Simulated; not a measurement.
Polarisability of the lawrencium ion Lr2+, [Rn] 5f14 7s1, at imaginary frequency. Method: scalar-relativistic Kohn-Sham, exchange-only LDA, spin-polarised, spherical densities, finite nucleus; open shells are filled with parallel spins first (spin-orbit coupling, left out, can overturn this in heavy ions); Fermi nuclear charge, rms radius 5.95 fm (estimated from 0.836 A^(1/3) + 0.57 fm); computed with a radial shooting solver on a logarithmic mesh with Libxc functionals. Response by self-consistent Sternheimer equations with the Hartree and adiabatic exchange-only LDA kernel, the relativistic mass of each level held fixed and spin-orbit coupling left out.

w (hartree),alpha1(iw) (bohr^3),alpha2(iw) (bohr^5)
0.00266,24.39,321.1
0.0143,24.33,317.2
0.0360,24.00,297.4
0.0697,23.01,250.5
0.118,20.91,187.9
0.186,17.62,133.4
0.280,13.76,94.58
0.413,10.26,66.60
0.605,7.526,45.22
0.892,5.470,29.11
1.35,3.824,17.62
2.12,2.435,9.759
3.59,1.316,4.601
6.94,0.5306,1.614
17.5,0.1211,0.3157

Static values: alpha1 = 24.39 bohr^3 (3.614 angstrom^3; uncoupled 38.82), alpha2 = 321.2 bohr^5, alpha3 = 1790 bohr^7. C6 = 173.7, C8 = 7111, triple-dipole C9 = 2707 atomic units. One-pole (London) frequency 4 C6 / (3 alpha1^2) = 0.389 hartree, against 0.667 for minus the highest occupied eigenvalue.

Run time: the calculation behind this took 2.6 s on one thread (processor not recorded).
